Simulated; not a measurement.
## Ligand exchange: C4H9Cl + Cd(CH3)(OH) → C4H10O + Cd(CH3)Cl

Species: C4H9Cl (1-chlorobutane) `CCCCCl`, singlet; Cd(CH3)(OH), singlet; C4H10O (1-butanol) `CCCCO`, singlet; Cd(CH3)Cl, singlet. The partners trade Cl for OH: C–Cl and Cd–OH bonds give way to C–OH and Cd–Cl.

Shapes, held fixed at every level: PBE0-D4/def2-TZVP. Flexible molecules stand in one conformer, not always the lowest. Programs: an electronic-structure code. Electronic energies: no zero-point or thermal term.

| level | kind | ΔE (kJ/mol) | less CCSD(T)/def2-TZVPP |
| --- | --- | --- | --- |
| HF/def2-TZVPP | Hartree–Fock | -128.1 | -38.7 |
| r2SCAN-D4/def2-TZVPP | meta-GGA | -90.4 | -1.0 |
| BHLYP-D4/def2-TZVPP | global hybrid | -105.6 | -16.2 |
| wB97X-V/def2-TZVPP | range-separated hybrid | -95.0 | -5.6 |
| MP2/def2-SVP | perturbation theory | -104.1 | -14.7 |
| CCSD/def2-SVP | coupled cluster or CI | -112.7 | -23.3 |
| CCSD(T)/def2-TZVPP | coupled cluster or CI | -89.4 | 0.0 |

The highest level, CCSD(T)/def2-TZVPP, gives ΔE = -89.4 kJ/mol; the levels span -128.1 to -89.4. The column of differences is taken from that level and isn't an error. No measured value is set beside it here. For atoms past krypton def2 sets carry core potentials with scalar relativity. Outer-core shells of Cd are correlated, in sets that cover them unevenly.

Time and hardware: 23 timed runs behind this (inputs of 6 to 15 atoms) took 0.95 s to 16 min of wall time each (median 3.9 s), on 2 to 4 threads of various Arm Neoverse and Intel Xeon processors (where recorded). Some hosts were shared, and the program was a development build.
